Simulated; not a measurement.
The same β-hydride elimination along the group Al, Ga, In.

Program: an electronic-structure code. Geometries: PBE0-D4/def2-TZVP. ΔE: electronic, gas phase. CBS: MP2 limit from def2 TZ/QZ plus the TZ coupled-cluster correction, frozen cores. This one scheme is used for every species. def2 core potentials past Kr. For Ga, In outer-core shells are correlated without core-valence functions, which leaves a few kJ/mol of doubt a bond. Scalar relativity is left out up to krypton. Each species was taken in one conformer, which may not be the lowest.

| reaction | HF/CBS(def2) (eV) |
| --- | --- |
| `CC(C)[O][AlH][F]` → `[F][AlH2]` + `CC(C)=O` | 1.87 |
| `CC(C)[O][GaH][F]` → `[F][GaH2]` + `CC(C)=O` | 0.99 |
| `CC(C)[O][InH][F]` → `[F][InH2]` + `CC(C)=O` | 0.50 |

Task: Give the CCSD(T)/CBS values in the same order. (Estimate.)

Result: Computed: 2.21, 1.46, 1.08 eV.

Largest T1 diagnostic: 0.016, for `[F][InH2]`.

Wall-clock times of runs on species here: PBE0-D4/def2-TZVP vibrational analysis (5 runs), 3 s to 2.3 min each. They ran on 2 to 4 threads of AMD EPYC 7R13 or Arm Neoverse V2 (where recorded), plus one NVIDIA H100 GPU for one of the runs. Some shared hosts and GPUs; development build.
